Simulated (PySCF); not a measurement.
Spectrum to structure. Level of theory: TDDFT B3LYP/def2-SVPD, vertical, gas phase, core orbitals frozen in the response in PySCF. Geometries: PBE0-D3(BJ)/def2-SVP, one conformer each.

```
state  ν̃ (cm⁻¹)       f  main configurations (H = HOMO, L = LUMO)
   S1      39890   0.045                  H→L (80%), H-1→L+2 (19%)
   S2      40480  0.0008                               H→L+1 (98%)
   S3      46020   0.026                  H→L+2 (67%), H-1→L (31%)
   S4      47030  0.0003                H-1→L+1 (87%), H→L+3 (10%)
   S5      47860  0.0026                H→L+3 (89%), H-1→L+1 (10%)
   S6      50340  0.0023                               H→L+4 (98%)
   S7      52700   0.406                  H-1→L (65%), H→L+2 (29%)
   S8      53860  0.0008                             H-1→L+3 (98%)
   S9      54350   0.523                  H-1→L+2 (74%), H→L (17%)
  S10      55200  0.0004                               H→L+5 (99%)
```

Triplets computed (Tamm–Dancoff): 3.96, 4.06, 4.55, 4.92 eV.

Orbital energies (eV): HOMO-3 -9.63, HOMO-2 -9.27, HOMO-1 -6.85, HOMO -6.07, LUMO -0.39, LUMO+1 -0.16, LUMO+2 0.04.

Problem. Which structure fits?
A. `CC(=O)C1=COC=C1`
B. `CC(=O)C1=CC=CO1`
C. `Oc1ccccc1O`

Solution. C. Its S1, at 4.95 eV, is the highest among the candidates; the nearest of the others has S1 at 3.98 eV. S1 is HOMO→LUMO (80%), HOMO-1→LUMO+2 (19%). Löwdin shares by element: HOMO carbon 48% or more, oxygen 16% or more (atoms not listed hold the other 36%); LUMO carbon 66% or more (atoms not listed hold the other 34%). At the same level the other candidates give, for their lowest levels:
- `CC(=O)c1ccco1`: 3.87 eV (f 0.000); 4.93 eV (f 0.338); 5.83 eV (f 0.020); 6.45 eV (f 0.003); 6.62 eV (f 0.000); T1 3.23 eV; HOMO -6.96, LUMO -1.84 eV
- `CC(=O)c1ccoc1`: 3.98 eV (f 0.000); 4.87 eV (f 0.054); 5.99 eV (f 0.072); 6.04 eV (f 0.001); 6.41 eV (f 0.003); T1 3.50 eV; HOMO -6.95, LUMO -1.59 eV

Shape of the structure used: `[OH:1][c:2]1[cH:3][cH:4][cH:5][cH:6][c:7]1[OH:8]`: H–O1–C2–C3 180°, H–O8–C7–C6 0°.

Timing: 3 timed runs behind this (TDDFT B3LYP/def2-SVPD; inputs of 14 atoms) took 1.8 to 3.2 min of wall time each, on one thread (processor not recorded).
